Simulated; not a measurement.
```yaml
crystal:
  periodic: [false, false, false]
  atoms:
    - {symbol: Li, position_ang: [-0.894819, -0.837860, -4.034175]}
    - {symbol: F, position_ang: [-1.041281, -1.761405, -2.508113]}
    - {symbol: Li, position_ang: [-1.006226, -0.924595, -0.911615]}
    - {symbol: F, position_ang: [-0.977053, -1.074833, 0.930591]}
    - {symbol: Li, position_ang: [-1.734275, -0.806258, 2.535138]}
    - {symbol: F, position_ang: [-0.945986, -0.968972, 4.127138]}
    - {symbol: F, position_ang: [-0.968982, 0.946529, -4.126904]}
    - {symbol: Li, position_ang: [-0.806223, 1.734773, -2.534900]}
    - {symbol: F, position_ang: [-1.074848, 0.977209, -0.930549]}
    - {symbol: Li, position_ang: [-0.924563, 1.006068, 0.911670]}
    - {symbol: F, position_ang: [-1.761255, 1.040922, 2.508258]}
    - {symbol: Li, position_ang: [-0.837864, 0.894242, 4.034379]}
    - {symbol: F, position_ang: [0.968382, -0.945963, -4.127192]}
    - {symbol: Li, position_ang: [0.805888, -1.734415, -2.535262]}
    - {symbol: F, position_ang: [1.074713, -0.977048, -0.930847]}
    - {symbol: Li, position_ang: [0.924723, -1.006176, 0.911394]}
    - {symbol: F, position_ang: [1.761584, -1.041281, 2.507884]}
    - {symbol: Li, position_ang: [0.838387, -0.894827, 4.034139]}
    - {symbol: Li, position_ang: [0.894253, 0.838410, -4.034183]}
    - {symbol: F, position_ang: [1.040933, 1.761760, -2.508023]}
    - {symbol: Li, position_ang: [1.006172, 0.924748, -0.911622]}
    - {symbol: F, position_ang: [0.977206, 1.074722, 0.930622]}
    - {symbol: Li, position_ang: [1.734626, 0.805892, 2.535037]}
    - {symbol: F, position_ang: [0.946515, 0.968378, 4.127155]}
basis:
  gaussian: {orbitals: def2-TZVP}
magnetization: {spin_polarized: true, initial_magnetization: 2}
hamiltonian: {xc: pbe0, dispersion: d4}
scf: {omitted_lower_state_checks: [starts]}
output: {orbitals: {seedname: orbitals}}
```

```sh
$ dft run in.yaml --threads 4 --pin off --events-out ev --progress --plain --max-ram 6963MiB
```

Q: Does this run fit into the memory that it is given?

A: No. It has 540 basis functions, and the program plans for 10 GiB where 7 GiB are given.

Time and hardware: the PBE0-D4/def2-TZVP single point behind this (24 atoms in its input) lasted 15 s of wall time on 4 threads of Arm Neoverse V2. The host was shared with other jobs. The program was a development build.
